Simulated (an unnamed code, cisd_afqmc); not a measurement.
Species: BNH₂, charge 0, singlet. BNH2 (SMILES B=N).
B3LYP-D3(BJ)/def2-TZVP minimum from the unnamed code:
```xyz
4

B      0.0000     0.0000    -0.6920
N      0.0000     0.0000     0.5409
H      0.0000     0.0000    -1.8589
H      0.0000     0.0000     1.5327
```
Charge 0, spin multiplicity 1.

Atomisation energy term by term, kcal/mol (programs: unnamed code, cisd_afqmc). Radicals and triplets start from unrestricted determinants; spin-orbit coupling is neglected. Correlated methods leave the cores frozen. Rows without X2C or -DK are non-relativistic. The Monte Carlo rows (phaseless AFQMC, CISD trial, step 0.005/hartree) carry one-sigma bars that omit the constraint's bias. Outlying blocks are dropped, and bars are widened where a walk drifts. Over all cases where full CI ran beside it in this data, AFQMC minus full CI had a median of +0.1 mEh and passed +0.4 mEh in a tenth of the cases. CBS(X,Y): correlation extrapolated as X^-3, Hartree-Fock from the larger set (Q,5: extrapolated as (X+1)exp(-9√X)). A bracket is a step between two methods taken in the basis named. '+ core + X2C': CCSD(T) terms for core correlation (cc-pwCVTZ) and scalar relativity (cc-pVTZ-DK). Where a partner has so few electrons that a lower coupled-cluster level is exact, that level stands in.

```json
[
 {"term": "Hartree-Fock", "basis": "CBS(cc-pVQZ,cc-pV5Z)", "kcal/mol": "248.73"},
 {"term": "CCSD correlation", "basis": "CBS(cc-pVQZ,cc-pV5Z)", "kcal/mol": "95.96"},
 {"term": "(T)", "basis": "CBS(cc-pVQZ,cc-pV5Z)", "kcal/mol": "7.45"},
 {"term": "CCSDT(Q) - CCSD(T)", "basis": "cc-pVQZ", "kcal/mol": "0.19"},
 {"term": "CCSDTQ - CCSDT(Q)", "basis": "cc-pVDZ", "kcal/mol": "-0.09"},
 {"term": "core correlation", "basis": "cc-pwCVTZ", "kcal/mol": "2.19"},
 {"term": "scalar relativity", "basis": "X2C, cc-pVTZ-DK", "kcal/mol": "-0.30"},
 {"term": "minus zero-point energy", "basis": "B3LYP-D3(BJ)/def2-TZVP, harmonic", "kcal/mol": "-15.78"},
 {"term": "sum: D0", "basis": "", "kcal/mol": "338.3"}
]
```

The step beyond CCSD(T) by other levels: CCSDTQ in cc-pVDZ 0.46; AFQMC/CISD in cc-pVDZ 0.68 ± 0.25; CCSDT(Q) in cc-pVDZ 0.55; CCSDT(Q) in cc-pVTZ 0.24 kcal/mol.
